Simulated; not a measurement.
Gas-phase electronic energies from the program, PBE0-D4/def2-TZVP geometries. CCSD(T)/CBS is the MP2 limit (def2-TZVPP, def2-QZVPP) plus CCSD(T) − MP2 in def2-TZVPP, frozen cores. This one scheme is used for every species. Functionals use def2-TZVPP. B3LYP here is the variant with VWN-RPA as its local correlation; programs differ in this. For Ga outer-core shells are correlated without core-valence functions, which leaves a few kJ/mol of doubt a bond. Scalar relativity is left out up to krypton. Each species was taken in one conformer, which may not be the lowest.

Reaction (formal exchange of groups at a C–C bond): `C[CH](F)[GaH2]` + `[SiH3]Cl` → `F[CH]([GaH2])[SiH2]Cl` + CH₄

| level | ΔE (kJ/mol) | difference from CCSD(T)/CBS |
| --- | --- | --- |
| PBE-D4 | -43.8 | -4.0 |
| r2SCAN-D4 | -43.6 | -3.8 |
| PBE0-D4 | -42.0 | -2.2 |
| B3LYP-D4 | -41.9 | -2.1 |
| ωB97X-V | -36.6 | 3.2 |
| ωB97M-V | -40.3 | -0.5 |
| B2PLYP | -37.2 | 2.6 |
| PBE | -39.9 | -0.1 |
| r2SCAN | -42.5 | -2.7 |
| PBE0 | -38.3 | 1.5 |
| B3LYP | -35.7 | 4.1 |
| HF/def2-TZVPP | -26.2 | 13.6 |
| MP2/def2-TZVPP | -39.9 | -0.1 |
| SCS-MP2/def2-TZVPP | -35.2 | 4.6 |
| CCSD/def2-TZVPP | -35.2 | 4.6 |
| CCSD(T)/def2-TZVPP | -37.3 | 2.5 |
| HF/def2-QZVPP | -26.3 | 13.5 |
| MP2/def2-QZVPP | -41.3 | -1.5 |
| SCS-MP2/def2-QZVPP | -36.6 | 3.2 |
| HF/CBS(def2) | -26.3 | 13.5 |
| MP2/CBS(def2) | -42.3 | -2.5 |
| CCSD/CBS(def2) | -37.7 | 2.1 |
| CCSD(T)/CBS | -39.8 | 0 |

Largest T1 diagnostic among the species: 0.012.

In def2-TZVPP, CCSD(T) changes the Hartree–Fock value by −11.1 kJ/mol (the triples alone add −2.1 kJ/mol) and MP2 changes it by −13.7 kJ/mol. The D4 term adds −6.2 kJ/mol with B3LYP and −3.6 kJ/mol with PBE0; it sums over pairs of atoms, weighted by their polarisabilities, and B3LYP, whose exchange is more repulsive, gets the larger term.

CCSD(T)/CBS has its own doubt, a few kJ/mol and more with outer-core shells, so smaller differences from it don't rank the levels.

Wall times of runs on species here (5 to 10 atoms): PBE-D4/def2-TZVPP single point (4 runs), 0.3 to 3.3 s each on 2 to 4 threads; B3LYP-D4/def2-TZVPP single point (4 runs), 0.4 to 7.5 s each on 2 to 4 threads; B97M-V/def2-TZVPP single point (3 runs), 1 to 8 s each on 2 to 4 threads; PBE0-D4/def2-TZVP vibrational analysis (3 runs), 1.7 s to 1.9 min each on 2 to 4 threads; MP2/def2-QZVPP single point (2 runs), 18 to 29 s each on 4 threads; CCSD(T)/def2-TZVPP single point (4 runs), 0.55 s to 5 min each on 2 to 4 threads. The processor was Arm Neoverse V1 (where recorded). Some hosts were shared, so the times are rough. The program was a development build.
